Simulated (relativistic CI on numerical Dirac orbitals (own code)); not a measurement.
# Ts XXX: computed level list

These numbers are calculated, not measured: Dirac-Coulomb-Breit CI, orbitals from a KLI potential per configuration, QED by a radiative potential, unscaled Slater integrals (own radial code, finite nucleus).

Configuration list (outside the closed core [Kr] 4d10 4f14 5p6 5d10): 5s²5f⁸6s², 5s²5f¹⁰, 5s²5f⁹6s, 5s²5f⁷6s²7s, 5s5f⁹6s², 5s5f¹⁰6s, 5f¹⁰6s². The list is cut by size and lacks configurations that can hold low levels.

The lowest level is 5s²5f⁸6s² ⁵G6, with 32 % of that term; Hund's rules for 5s²5f⁸6s² give ⁷F with J = 6, of which the calculation keeps J, while another term leads.

```tsv
No.	Configuration	Term	J	E (cm⁻¹)	%	Landé g	Lifetime (s)
1	5s²5f⁸6s²	⁵G	6	0.0	32	1.247	
2	5s²5f⁸6s²	³F	4	6788.7	25	1.247	6.06e+04
3	5s²5f⁸6s²	³P	2	27922.9	25	1.283	7.70e+01
4	5s²5f⁸6s²	³P	0	55299.2	40		1.04e+01
5	5s²5f⁸6s²	⁷F	5	61022.6	42	1.336	1.23e-04
6	5s²5f⁸6s²	⁷F	6	66217.0	34	1.154	9.26e-05
7	5s²5f⁸6s²	⁷F	3	68095.4	30	1.308	9.82e-05
8	5s²5f⁸6s²	⁵D	1	80358.7	38	1.299	1.24e-04
9	5s²5f⁸6s²	⁵D	4	81331.6	26	1.117	9.83e-05
10	5s²5f⁸6s²	³M	10	88067.5	40	1.097	
11	5s²5f⁸6s²	³I	7	88489.8	27	1.109	2.26e-04
12	5s²5f⁸6s²	³G	5	97119.5	19	1.113	1.43e-04
13	5s²5f⁸6s²	³K	8	97212.4	33	1.101	1.18e-01
14	5s²5f⁸6s²	³L	9	101759.9	28	1.104	4.08e-02
15	5s²5f⁸6s²	³F	3	102700.2	19	0.991	1.91e-04
16	5s²5f⁸6s²	³H	5	104057.0	24	1.126	1.15e-04
17	5s²5f⁸6s²	³H	6	104708.4	29	1.077	2.64e-03
18	5s²5f⁸6s²	³F	2	108859.2	38	0.804	2.15e-04
19	5s²5f⁸6s²	³I	7	111747.1	30	1.082	1.99e-03
20	5s²5f⁸6s²	⁵P	2	117770.7	21	1.455	3.29e-04
21	5s²5f⁸6s²	⁵G	4	120147.6	21	1.211	2.88e-04
22	5s²5f⁸6s²	⁵D	3	120904.3	28	1.320	2.66e-04
23	5s²5f⁸6s²	⁵H	6	124603.3	23	1.125	6.18e-04
24	5s²5f⁸6s²	³H	4	126188.6	34	0.935	1.66e-03
25	5s²5f⁸6s²	³F	2	126626.7	24	1.131	1.23e-04
26	5s²5f⁸6s²	³K	8	128791.8	34	1.092	6.21e-03
27	5s²5f⁸6s²	³H	5	133694.5	24	1.050	3.22e-04
28	5s²5f⁸6s²	⁷F	4	134966.9	40	1.383	5.25e-05
29	5s²5f⁸6s²	³P	0	137160.5	42		1.37e-04
30	5s²5f⁸6s²	⁵F	1	138206.4	27	0.837	1.20e-04
31	5f⁹(6H°)6s	⁷H°	8	139388.9	42	1.271	3.53e+10
32	5s²5f⁸6s²	³I	7	143750.7	32	1.107	1.77e-03
33	5s²5f⁸6s²	³P	2	144772.8	37	1.334	4.60e-05
34	5s²5f⁸6s²	⁷F	6	145532.7	23	1.118	4.62e-05
35	5s²5f⁸6s²	⁷F	5	149923.1	30	1.208	5.89e-05
36	5s²5f⁸6s²	³F	3	149926.4	35	1.050	2.95e-04
37	5s²5f⁸6s²	¹S	0	150859.1	35		5.61e-05
38	5s²5f⁸6s²	³I	6	155995.5	23	1.052	3.08e-04
39	5s²5f⁸6s²	³D	1	157061.7	66	0.715	3.76e-04
40	5s²5f⁸6s²	⁵H	7	158177.6	42	1.108	8.81e-05
41	5f⁹(4F°)6s	⁵F°	5	161307.0	40	1.311	
42	5s²5f⁸6s²	³G	4	162751.0	27	1.033	2.43e-04
43	5s²5f⁸6s²	⁵L	10	163346.7	41	1.054	1.04e-04
44	5s²5f⁸6s²	⁵L	9	164047.6	53	1.092	1.16e-04
45	5s²5f⁸6s²	⁵D	3	164112.8	17	1.143	4.92e-05
46	5s²5f⁸6s²	⁵L	8	164401.1	44	1.104	1.27e-04
47	5f⁹(4G°)6s	⁵G°	6	164788.3	41	1.307	3.83e+01
48	5s²5f⁸6s²	⁵I	4	166178.9	24	1.002	5.65e-05
49	5f⁹(4I°)6s	³I°	7	166312.7	20	1.141	2.29e-03
50	5s²5f⁸6s²	⁵H	6	170409.6	36	1.104	7.42e-05
51	5s²5f⁸6s²	³F	2	170420.3	35	0.956	1.30e-03
52	5s²5f⁸6s²	⁵G	5	172464.4	19	1.057	6.32e-05
53	5s²5f⁸6s²	³G	4	174163.8	27	0.983	1.67e-04
54	5s²5f⁸6s²	³G	3	174531.9	27	0.942	5.88e-04
55	5s²5f⁸6s²	³N	11	177491.4	53	1.049	4.04e-04
56	5s²5f⁸6s²	³O	12	177979.6	66	1.051	6.38e+00
57	5f⁹(2G°)6s	³G°	4	178682.4	19	1.126	7.84e-03
58	5s²5f⁸6s²	³H	5	178805.4	31	1.020	1.71e-04
59	5s²5f⁸6s²	⁵I	8	178806.0	27	1.060	8.65e-05
60	5s²5f⁸6s²	⁵H	3	179316.8	36	0.813	8.04e-05
61	5s²5f⁸6s²	⁵K	9	179337.3	42	1.068	8.61e-05
62	5s²5f⁸6s²	³F	4	179489.5	26	1.180	8.37e-05
63	5s²5f⁸6s²	⁵G	6	179743.6	22	1.065	7.72e-05
64	5f⁹(2P°)6s	³P°	2	180761.8	27	1.443	
65	5s²5f⁸6s²	⁵G	2	181261.9	35	0.946	6.02e-05
66	5s²5f⁸6s²	⁵I	7	181655.7	38	1.089	1.09e-04
67	5s²5f⁸6s²	⁵P	1	183137.8	34	1.590	6.74e-05
68	5s²5f⁸6s²	⁵I	5	185651.8	25	1.020	7.75e-05
69	5f⁹(4G°)6s	³G°	5	186183.5	20	1.141	3.96e-03
70	5f⁹(2D°)6s	³D°	1	186712.8	29	1.042	1.59e-01
```

Energies count from the lowest computed level; ° marks odd parity; lifetimes are radiative, by E1, M1, E2, M2, E3 decay to levels of this space only; some are left blank where a channel outside the calculation adds to the decay or the decay crosses a small, uncertain gap. Percentages are summed over parent terms; the parents shown are those of the largest component, closed shells are left out there.

The mean weight of the leading LS term, summed over parents, in these 70 levels is 32 %, and that of the leading jj configuration (from the same eigenvectors) 84 %, so jj coupling describes them better and the LS labels are nominal.

At this charge transitions that keep the count of f electrons are usually good to a few per cent. Terms inside the open d or f shell come out 10 to 20 % too wide with unscaled integrals. Levels that differ in their count of f electrons can be misplaced by several ten thousand cm⁻¹, since the correlation energy of f electrons is missing or only estimated; rates across such gaps can be off by orders of magnitude.

LS names give the leading component of a level, which can be under half, so a name can repeat, a term be missing and a line seem to break the LS rules.

Timing: the run behind this took 1.7 s of wall time on one thread (processor not recorded).
